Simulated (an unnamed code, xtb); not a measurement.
GFN2-xTB against PBE0-D3(BJ) for S4Si, multiplicity 1. Each level is taken at its own relaxed geometries (xtb for GFN2-xTB; the unnamed code for the rest; where no basis is named, def2-TZVP; DFT functionals carry a dispersion term only where D3 is named).

The structure compared is the lowest at PBE0-D3(BJ) among those that both levels reach and that pass the checks made (modes over 15 cm⁻¹, clear bonding, no singlet with degenerate open orbitals and, where defined, T1 under 0.022 for singlets or 0.03 for open shells and <S²> within 0.1 of the pure value). Its geometry at PBE0-D3(BJ):

```xyz
5

S      0.3212     1.1621    -1.1578
S      0.0560    -0.7485    -1.9657
S     -0.2852    -1.6436    -0.1067
Si    -0.0203     0.2718     0.7138
S     -0.0716     0.9581     2.5164
```
Charge 0, spin multiplicity 1.

| quantity | GFN2-xTB | PBE0-D3(BJ) | GFN2-xTB − PBE0-D3(BJ) |
|---|---|---|---|
| [Si-]1=[S+]SSS1 (C2) above planar, 5 bonds (1 S with 1 neighbour, 3 S with 2 neighbours, 1 Si with 3 neighbours) (C2v) (kcal/mol) | 11.6 | 20.3 | -8.7 |
| mean S–S bond (Å) | 2.104 | 2.091 | +0.013 |
| shortest S–Si bond (Å) | 1.983 | 1.929 | +0.054 |
| longest S–Si bond (Å) | 2.159 | 2.100 | +0.058 |
| highest mode (cm⁻¹) | 860 | 821 | +39 |
| harmonic zero-point energy (kcal/mol) | 4.60 | 5.09 | -0.49 |

Energy differences are electronic, without zero-point terms. The ab initio and DFT runs are restricted. Only some starts were tried; other isomers or loose complexes may lie lower. These singlets are restricted; the higher structures may have open shells. Modes are matched by rank, not by symmetry. 

PBE0-D3(BJ) is itself an approximate functional, so these are differences between two approximations. Differences are taken before rounding.
The multiplicity was held at 1; other spin states were not compared, and one may lie lower.
Bonds are judged by distance (1.2 times the sum of covalent radii, 1.32 for bridging hydrogen, 1.5 where pieces are held stiffly; atoms across a flat four-ring of two O, N, S or halogen bridges, and doubly bridged s-block atoms, are not joined).
